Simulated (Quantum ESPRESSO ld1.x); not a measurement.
Values are calculated unless marked as measured or tabulated.
Pu70+, configuration [Ar] 3d6 (the NIST ground configuration). Code: ld1.x of Quantum ESPRESSO 7.5. Model: Dirac Kohn-Sham, relativistic LDA (MacDonald-Vosko exchange, VWN5 correlation), spin-unpolarised, spherical densities, point nucleus; open shells fill j = l - 1/2 first.

Unscreened Slater integrals over Kohn-Sham orbitals (cm^-1). Large and small components are both included. Empty in this configuration: 4p1/2, 4p3/2, 4s1/2.

integral,value
"F0(4p3/2,4p3/2)",696690
"F2(4p3/2,4p3/2)",355020
"F0(4p3/2,4p1/2)",724490
"G2(4p3/2,4p1/2)",346890
"F0(4p3/2,4s1/2)",715760
"G1(4p3/2,4s1/2)",466190
"F0(4p3/2,3d5/2)",879260
"F2(4p3/2,3d5/2)",265370
"G1(4p3/2,3d5/2)",83828
"G3(4p3/2,3d5/2)",86436
"F0(4p3/2,3d3/2)",886500
"F2(4p3/2,3d3/2)",259360
"G1(4p3/2,3d3/2)",83679
"G3(4p3/2,3d3/2)",84318
"F0(4p1/2,4p1/2)",758300
"F0(4p1/2,4s1/2)",747350
"G1(4p1/2,4s1/2)",485640
"F0(4p1/2,3d5/2)",939770
"G3(4p1/2,3d5/2)",98116
"F0(4p1/2,3d3/2)",948110
"G1(4p1/2,3d3/2)",96035
"F0(4s1/2,4s1/2)",737880
"F0(4s1/2,3d5/2)",916400
"G2(4s1/2,3d5/2)",91840
"F0(4s1/2,3d3/2)",923750
"G2(4s1/2,3d3/2)",90177
"F0(3d5/2,3d5/2)",1536800
"F2(3d5/2,3d5/2)",795800
"F4(3d5/2,3d5/2)",515130
"F0(3d5/2,3d3/2)",1565700
"F2(3d5/2,3d3/2)",804020
"G2(3d5/2,3d3/2)",777450
"G4(3d5/2,3d3/2)",502850
"F0(3d3/2,3d3/2)",1597200
"F2(3d3/2,3d3/2)",815180

The run behind this needed 1.1 s (wall time) on one thread (processor not recorded).
